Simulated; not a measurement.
CH$_{8}$AlBSi$_{2}$, SMILES `[AlH2][CH]1[SiH2]B1[SiH3]`. Charge 0, multiplicity 1.

```xyz
13

Al    0.324    0.258    2.334
C     0.057   -0.760    0.613
Si   -1.411    0.423    0.451
B     0.081   -0.099   -0.691
Si    0.740   -0.105   -2.562
H     1.318    1.487    2.365
H    -0.126   -0.543    3.623
H     0.303   -1.791    0.871
H    -2.829    0.007    0.562
H    -1.151    1.386    1.627
H    -0.395   -0.387   -3.484
H     1.282    1.240   -2.900
H     1.807   -1.115   -2.809
```

(1) List the harmonic frequencies (cm⁻¹, unscaled) at PBE0-D4/def2-TZVP. (Estimate.)

(2) Is this a minimum?

(3) Give the ideal-gas thermochemistry at 298.15 K and 1 bar (rigid rotor, harmonic oscillator; point group C1, symmetry number 1).

(4) And at 400, 500, 600, 800 and 1000 K?

Results:

(1) Computed: 60, 77, 126, 217, 273, 326, 367, 444, 479, 515, 537, 571, 599, 622, 628, 723, 760, 773, 814, 896, 927, 943, 947, 1093, 1339, 1930, 1938, 1945, 2208, 2213, 2216, 2239, 3125.

(2) Yes, all 33 modes are real.

(3) Zero-point energy 196.6 kJ/mol; H(298) − E = 222.6 kJ/mol; entropy 384.5 J/(mol·K), of which translation 167.9, rotation 118.7, vibration 97.8; G(298) − E = 108.0 kJ/mol. Modes under 100 cm⁻¹ are hindered rotations or soft bends, so the harmonic entropy is rough.

(4) 
```csv
T (K),H − E (kJ/mol),S (J/mol/K),G − E (kJ/mol)
400,239.1,431.6,66.4
500,257.7,473.1,21.1
600,278.3,510.6,-28.1
800,323.8,575.8,-136.9
1000,373.4,631.2,-257.7
```

Wall-clock times of runs on this molecule (13 atoms): PBE0-D4/def2-TZVP relaxation, 70 s; PBE0-D4/def2-TZVP vibrational analysis, 3.9 min. They ran on 4 threads of Arm Neoverse V1 (where recorded). Some hosts were shared with other jobs. The program was a development build.
